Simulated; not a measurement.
All-electron atom: neutral copernicium in [Rn] 5f14 6d10 7s1 7p1 (a chosen configuration; the ground configuration is not known).

Calculated with a radial shooting solver on a logarithmic mesh with Libxc functionals: Dirac Kohn-Sham, LDA (Slater exchange, Perdew-Wang correlation), spin-unpolarised, spherical densities, point nucleus; open shells are shared between the two j in proportion to 2j + 1.

Energy parts (hartree):
| part | energy |
|---|---|
| total | -47500.4730 |
| kinetic | 69553.4987 |
| electron-nucleus | -133279.0940 |
| Hartree | 16907.7171 |
| exchange-correlation | -682.5949 |

Orbitals (lengths in bohr, moments of r in powers of bohr; r(max) is where P^2 peaks):
\begin{tabular}{lrrrrrr}
orbital & occ. & eigenvalue (hartree) & r(max) & <r^4> & <r^2> & small-component weight \\ \hline
1s1/2 & 2 & -7086.089 & 0.005193 & 6.085e-08 & 0.0001387 & 2.09e-01 \\
2s1/2 & 2 & -1440.137 & 0.03438 & 7.308e-06 & 0.001974 & 5.16e-02 \\
2p1/2 & 2 & -1394.514 & 0.02250 & 3.867e-06 & 0.001281 & 5.17e-02 \\
2p3/2 & 4 & -994.0979 & 0.03459 & 0.00001174 & 0.002434 & 3.88e-02 \\
3s1/2 & 2 & -385.2330 & 0.09926 & 0.0002653 & 0.01311 & 1.80e-02 \\
3p1/2 & 2 & -365.1341 & 0.09055 & 0.0002164 & 0.01151 & 1.80e-02 \\
3p3/2 & 4 & -268.2896 & 0.1140 & 0.0004815 & 0.01752 & 1.42e-02 \\
3d3/2 & 4 & -240.2503 & 0.08611 & 0.0002894 & 0.01281 & 1.41e-02 \\
3d5/2 & 6 & -223.8148 & 0.09181 & 0.0003537 & 0.01433 & 1.33e-02 \\
4s1/2 & 2 & -109.7798 & 0.2201 & 0.005003 & 0.05910 & 7.03e-03 \\
4p1/2 & 2 & -100.3746 & 0.2150 & 0.004868 & 0.05762 & 6.91e-03 \\
4p3/2 & 4 & -72.79372 & 0.2580 & 0.009687 & 0.08190 & 5.43e-03 \\
4d3/2 & 4 & -59.17999 & 0.2439 & 0.009168 & 0.07770 & 5.20e-03 \\
4d5/2 & 6 & -54.75987 & 0.2549 & 0.01080 & 0.08455 & 4.90e-03 \\
4f5/2 & 6 & -36.87791 & 0.2081 & 0.008837 & 0.07240 & 4.55e-03 \\
4f7/2 & 8 & -35.57807 & 0.2128 & 0.009534 & 0.07540 & 4.42e-03 \\
5s1/2 & 2 & -28.39264 & 0.4386 & 0.07251 & 0.2285 & 2.67e-03 \\
5p1/2 & 2 & -24.27791 & 0.4436 & 0.08001 & 0.2383 & 2.54e-03 \\
5p3/2 & 4 & -16.35564 & 0.5246 & 0.1588 & 0.3358 & 1.94e-03 \\
5d3/2 & 4 & -10.66231 & 0.5422 & 0.2107 & 0.3793 & 1.70e-03 \\
5d5/2 & 6 & -9.55121 & 0.5650 & 0.2510 & 0.4138 & 1.58e-03 \\
5f5/2 & 6 & -2.85041 & 0.6086 & 0.5562 & 0.5761 & 1.14e-03 \\
5f7/2 & 8 & -2.61812 & 0.6212 & 0.6163 & 0.6049 & 1.09e-03 \\
6s1/2 & 2 & -5.11373 & 0.8707 & 1.279 & 0.9550 & 7.87e-04 \\
6p1/2 & 2 & -3.65892 & 0.9169 & 1.741 & 1.101 & 6.85e-04 \\
6p3/2 & 4 & -2.02670 & 1.114 & 4.241 & 1.700 & 4.52e-04 \\
6d3/2 & 4 & -0.46653 & 1.344 & 17.42 & 3.150 & 2.51e-04 \\
6d5/2 & 6 & -0.34634 & 1.432 & 25.99 & 3.770 & 2.12e-04 \\
7s1/2 & 1 & -0.42961 & 2.042 & 65.57 & 6.471 & 1.14e-04 \\
7p1/2 & 0.333333 & -0.16510 & 2.474 & 226.0 & 11.31 & 6.32e-05 \\
7p3/2 & 0.666667 & -0.06619 & 3.520 & 1167 & 25.12 & 2.58e-05 \\
\end{tabular}

The highest occupied level is 7p3/2 at -1.801 eV. The density falls to 0.001 e/bohr^3 at r = 4.59 bohr.

The run behind this took 0.29 s of wall time on one thread (processor not recorded).
